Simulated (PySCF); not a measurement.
B(H)2(Cl)(HOMe) (CH₆BClO), SMILES BCl.CO (of its parts, which are bonded in the computed structure), neutral, multiplicity 1. Atoms are numbered in the order given.

```xyz
10

B      0.9997     0.1429     0.3381
H      0.9247     0.5337     1.4982
H      2.0667     0.3076    -0.2359
Cl     0.2428    -1.5078     0.0816
C     -1.3150     1.3897    -0.0013
O      0.0231     1.1829    -0.5140
H     -1.2817     1.8470     1.0080
H     -1.7581     0.3802     0.0622
H     -1.8800     2.0181    -0.7150
H      0.5076     2.0305    -0.5756
```

Coordinates come from a PBE-D3(BJ)/def2-SVP optimisation.

Calculation: ωB97X/def2-TZVP (PySCF).

Isolated molecule, no solvent.

Computed frontier levels, gap, dipole moment and polarisability:
| Property | Value |
|---|---|
| highest occupied level | -9.80 eV |
| lowest empty level | 1.98 eV |
| orbital gap | 11.78 eV |
| dipole moment | 5.72 D |
| quadrupole, principal values (traceless, Buckingham form, about the centre of nuclear charge) | -5.48, -0.56, 6.04 D·Å |
| mean static polarisability | 46.9 bohr³ (6.95 Å³) |
| polarisability, principal values | 40.8, 47.1, 52.7 bohr³ |
